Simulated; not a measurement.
`[BH2][AlH][CH2][SiH3]` + CH₃NH₂ → `BNC` + `[AlH2][CH2][SiH3]` at 600 K and 1 bar (cleavage of the B–Al bond).

Computed with an electronic-structure code on PBE0-D4/def2-TZVP structures; ΔE is electronic, products minus reactants. CBS: MP2 limit from def2 TZ/QZ plus the TZ coupled-cluster correction, frozen cores. One conformer a species, not always the lowest.

```tsv
species	CCSD(T)/CBS energy (Eh)	H − E (kJ/mol)	S (J/(mol·K))
`[BH2][AlH][CH2][SiH3]`	-598.70247	275.1	486.5
CH₃NH₂	-95.75281	199.3	283.8
`BNC`	-121.18426	242.2	328.7
`[AlH2][CH2][SiH3]`	-573.34237	226.7	417.6
```

H − E and S are ideal-gas, rigid-rotor, harmonic terms from PBE0-D4/def2-TZVP, for one conformer and one mirror image of each species. 1 Eh = 2625.50 kJ/mol, R = 8.31446 J/(mol·K).

Problem. By hand: ΔE, ΔH, ΔS and ΔG.

Solution. ΔE = (-121.18426) + (-573.34237) − (-598.70247) − (-95.75281) = -0.07135 Eh = -187.3 kJ/mol. Δ(H − E) = 242.2 + 226.7 − 275.1 − 199.3 = -5.5, so ΔH = -192.8 kJ/mol. ΔS = 328.7 + 417.6 − 486.5 − 283.8 = -24.0 J/(mol·K). ΔG = -192.8 − 600 × (-24.0)/1000 = -178.4 kJ/mol.

Problem. By hand: the equilibrium constant, and the temperature at which ΔG would vanish if ΔH and ΔS stayed fixed.

Solution. log₁₀ K = −ΔG/(RT ln 10) = 15.5. ΔG = 0 at ΔH/ΔS = 8033 K, far beyond where these terms or the molecules hold.

ΔH outweighs TΔS. A doubt of 5 kJ/mol in ΔE shifts log₁₀ K by 0.4 here. Other conformers and mirror images would add mixing entropy, several J/(mol·K) or more a flexible species. Modes under 60 cm⁻¹, often nearly free rotors, make the harmonic entropy too high. These are equilibria of isolated gas molecules and say nothing of rates. Largest T1 diagnostic: 0.012 (customary marks: 0.02 for closed shells, 0.045 for open ones).

Wall times of runs on species here (7 to 12 atoms): PBE0-D4/def2-TZVP relaxation (4 runs), 4.4 to 26 s each; PBE0-D4/def2-TZVP vibrational analysis (4 runs), 25 s to 3.5 min each. They ran on 2 to 4 threads of Arm Neoverse V2 or Intel Xeon 6975P-C (where recorded). Some hosts were shared with other jobs. The program was a development build.
